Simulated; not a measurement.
Results at the PBE0-D4/def2-TZVP geometry: LUMO energy (PBE0/def2-TZVPP) -0.70 eV; LUMO energy (PBE/def2-TZVPP) -1.74 eV; LUMO energy (ωB97M-V/def2-TZVPP) 1.50 eV.

Q: Which molecule gave them?
A. `[SiH3]/C=C1\C[Se]1`
B. `OC1([SeH])CC1`
C. `C=C1C=C1Cl`
D. `COC1(F)C=C1`

A: C. The others give `OC1([SeH])CC1`: 0.07, -0.84, 1.92; `COC1(F)C=C1`: -0.39, -1.48, 1.78; `[SiH3]/C=C1\C[Se]1`: -0.79, -1.70, 1.15.

Wall-clock time of a run on species here: PBE0-D4/def2-TZVP vibrational analysis, 2.4 min. It ran on 2 threads of Arm Neoverse V1. Shared host; development build.
